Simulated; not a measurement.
Fractional charge and spin in the 6s shell of plutonium: the spin-up occupation runs from 0 to 1 and the spin-down occupation from 0 to 1; the fullest corner is Pu3+, [Xe] 4f14 5d10 5f(up 2.5, down 2.5) 6p6 6s(up 1, down 1). Method: scalar-relativistic Kohn-Sham, r2SCAN, spin-polarised, spherical densities, finite nucleus; meta-GGA in the generalised Kohn-Sham scheme; Fermi nuclear charge, rms radius of each element as measured or else 0.836 A^(1/3) + 0.57 fm; computed with a radial shooting solver on a logarithmic mesh with Libxc functionals. Energy (eV) above the fullest corner. The planes named below are the two flat planes that join the four corners, with an edge along up + down = one added electron.

down \ up,0,0.5,1
0,180.321,129.822,82.717
0.5,129.822,83.125,39.744
1,82.717,39.744,0.000

Corners above the fullest one (they belong to Pu4+ and the next ion): (up 1, down 0) 82.717 eV, (up 0, down 1) 82.717 eV, (up 0, down 0) 180.32 eV. With half an added electron in each spin the energy lies 0.408 eV from the planes, and with half an added electron in spin up alone -1.697 eV. The planes are only a guide here: the flat-plane condition holds for ground states with one frontier orbital, while this shell lies below other occupied shells, so the corners above the fullest one are inner-hole states and not the ground states of those ions.

Run times: 6 timed runs behind this took 0.38 to 0.42 s of wall time each (median 0.4 s), on one thread (processor not recorded).
